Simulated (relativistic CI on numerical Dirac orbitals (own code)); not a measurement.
## Magnetism of Es²⁺, 5f11, in a crystal field

Calculated by Dirac-Coulomb-Breit CI, KLI orbitals optimised for each configuration, a model potential for QED, valence Slater integrals scaled by 0.7, one configuration in a parametric crystal field (own radial code).

Field parameters in Wybourne normalisation; cubic f-shell fields have B⁴₄ = √(5/14) B⁴₀ and B⁶₄ = −√(7/2) B⁶₀. The field is a parameter set, without covalency.

S is read from ⟨S²⟩ = S(S + 1).

Powder χT (cm³ K mol⁻¹) by Van Vleck's formula, with temperature-independent terms:

```csv
Field,2 K,5 K,10 K,20 K,50 K,100 K,200 K,300 K
"C2v, B20 = 680, B22 = -490, B40 = -980, B42 = 190, B44 = 390, B60 = 440, B62 = 560, B64 = 900, B66 = 680 cm⁻¹",5.23,5.52,6,6.94,8.74,9.82,10.5,10.8
"D3d, B20 = 2320, B40 = -440, B43 = -380, B60 = 1040, B63 = -70, B66 = -1000 cm⁻¹",5.42,5.64,6.01,6.76,8.47,9.66,10.4,10.7
"D3d, B20 = 2790, B40 = -1070, B43 = -890, B60 = 990, B63 = -1080, B66 = -80 cm⁻¹",5.7,5.85,6.1,6.61,8.01,9.4,10.4,10.7
"Oh, B40 = 4080, B60 = 1140 cm⁻¹",4.36,4.5,4.72,5.16,6.48,8.18,9.73,10.3
"Oh, B40 = 3990, B60 = 840 cm⁻¹",4.46,4.75,5.24,6.21,8.05,9.37,10.3,10.6
"Oh, B40 = 2400, B60 = 280 cm⁻¹",7.59,7.76,8.04,8.59,9.8,10.5,10.8,11
```

(1) For D3d, B20 = 2790, B40 = -1070, B43 = -890, B60 = 990, B63 = -1080, B66 = -80 cm⁻¹: what effective moment follows at 300 K?

Answers

(1) μ_eff = √(8χT) = 9.26 μB. The LS value g√(J(J + 1)) of the free ion's 4I°_15/2 level is 9.58 μB. The level holds only 89 % of that term, so intermediate coupling accounts for much of any difference.
